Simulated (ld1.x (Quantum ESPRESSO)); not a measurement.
**europium (Eu) TM: all-electron and pseudo phase curves**

ld1.x (Quantum ESPRESSO) 7.5 input, shortened:

```
&input
   title='Eu', zed=63., rel=2, dft='PBE', iswitch=3,
   config='[Xe] 4f6 5d2 6s1 6p0', rel_dist='average'
 /
 &inputp
   pseudotype=2, tm=.true., lloc=-2, rcloc=2.30,
   nlcc=.false.
 /
3
5S  1  0   2.00   0.00  2.25  2.25  0.0
5P  2  1   6.00   0.00  2.55  2.55  0.0
5D  3  2   2.00   0.00  2.05  2.05  0.0
 &test
   configts(1)='5s2 5p6 5d2 6s1 6p0'
 /
```

Open shells are filled in proportion to 2j + 1 (rel_dist='average').

Occupied shells without a wave of their own: 6s. They enter only through the test configuration that unscreens the potential.

The phase is arctan(r·u′/u) with u = r·R(r), unwrapped; energies in Ry, scanned from -5 to 5 Ry. A pole is an energy at which the radial function vanishes at the test radius. The pseudo phase is shifted by a multiple of π to meet the all-electron one at the reference energy, and phase errors are pseudo minus all-electron; the curves can meet again beyond the range given. Levels narrower than the energy grid can be missing from the lists of poles.

| channel | radius (bohr) | reference energy (Ry) | poles, all-electron | poles, pseudo | unbroken range about the reference energy with phases within 0.05 rad | phase error 1 Ry above the reference energy (rad) |
| --- | --- | --- | --- | --- | --- | --- |
| s | 2.75 | -3.43 | -3.33, 3.42 | -3.33, 1.98 | below -0.9 | -0.004 |
| p1/2 | 2.75 | -2.06 | -1.85, 4.59 | -1.85, 4.40 | below 1.2 | -0.000 |
| p3/2 | 2.75 | -1.77 | -1.49 | -1.49, 4.62 | below 1.0 | -0.002 |
| d3/2 | 2.75 | -0.14 | 0.85 | 0.85 | below 3.3 | +0.001 |
| d5/2 | 2.75 | -0.13 | 0.92 | 0.92 | below 3.5 | +0.001 |

The potential misses its own reference levels by up to 0.6 eV.

Phases in the s channel:

```json
{"E (Ry)": "-5.00", "all-electron": "1.376", "pseudo": "1.376"}
{"E (Ry)": "-4.74", "all-electron": "1.365", "pseudo": "1.365"}
{"E (Ry)": "-4.48", "all-electron": "1.351", "pseudo": "1.351"}
{"E (Ry)": "-4.22", "all-electron": "1.331", "pseudo": "1.330"}
{"E (Ry)": "-3.96", "all-electron": "1.292", "pseudo": "1.291"}
{"E (Ry)": "-3.70", "all-electron": "1.167", "pseudo": "1.165"}
{"E (Ry)": "-3.44", "all-electron": "-1.298", "pseudo": "-1.298"}
{"E (Ry)": "-3.18", "all-electron": "-1.674", "pseudo": "-1.675"}
{"E (Ry)": "-2.92", "all-electron": "-1.734", "pseudo": "-1.736"}
{"E (Ry)": "-2.66", "all-electron": "-1.767", "pseudo": "-1.769"}
{"E (Ry)": "-2.40", "all-electron": "-1.792", "pseudo": "-1.796"}
{"E (Ry)": "-2.14", "all-electron": "-1.816", "pseudo": "-1.821"}
{"E (Ry)": "-1.88", "all-electron": "-1.841", "pseudo": "-1.849"}
{"E (Ry)": "-1.62", "all-electron": "-1.870", "pseudo": "-1.882"}
{"E (Ry)": "-1.36", "all-electron": "-1.905", "pseudo": "-1.924"}
{"E (Ry)": "-1.10", "all-electron": "-1.950", "pseudo": "-1.980"}
{"E (Ry)": "-0.84", "all-electron": "-2.010", "pseudo": "-2.063"}
{"E (Ry)": "-0.58", "all-electron": "-2.095", "pseudo": "-2.195"}
{"E (Ry)": "-0.32", "all-electron": "-2.226", "pseudo": "-2.434"}
{"E (Ry)": "-0.06", "all-electron": "-2.445", "pseudo": "-2.904"}
{"E (Ry)": "0.20", "all-electron": "-2.825", "pseudo": "-3.594"}
{"E (Ry)": "0.46", "all-electron": "-3.378", "pseudo": "-4.089"}
{"E (Ry)": "0.72", "all-electron": "-3.866", "pseudo": "-4.342"}
{"E (Ry)": "0.98", "all-electron": "-4.162", "pseudo": "-4.481"}
{"E (Ry)": "1.24", "all-electron": "-4.333", "pseudo": "-4.569"}
{"E (Ry)": "1.50", "all-electron": "-4.440", "pseudo": "-4.631"}
{"E (Ry)": "1.76", "all-electron": "-4.512", "pseudo": "-4.678"}
{"E (Ry)": "2.02", "all-electron": "-4.564", "pseudo": "-4.718"}
{"E (Ry)": "2.28", "all-electron": "-4.604", "pseudo": "-4.753"}
{"E (Ry)": "2.54", "all-electron": "-4.636", "pseudo": "-4.787"}
{"E (Ry)": "2.80", "all-electron": "-4.662", "pseudo": "-4.822"}
{"E (Ry)": "3.06", "all-electron": "-4.685", "pseudo": "-4.861"}
{"E (Ry)": "3.32", "all-electron": "-4.705", "pseudo": "-4.908"}
{"E (Ry)": "3.58", "all-electron": "-4.723", "pseudo": "-4.971"}
{"E (Ry)": "3.84", "all-electron": "-4.740", "pseudo": "-5.064"}
{"E (Ry)": "4.10", "all-electron": "-4.757", "pseudo": "-5.225"}
{"E (Ry)": "4.36", "all-electron": "-4.773", "pseudo": "-5.559"}
{"E (Ry)": "4.62", "all-electron": "-4.789", "pseudo": "-6.274"}
{"E (Ry)": "4.88", "all-electron": "-4.806", "pseudo": "-7.007"}
```

The calculation behind this needed 2.9 s of wall time on one thread (processor not recorded).
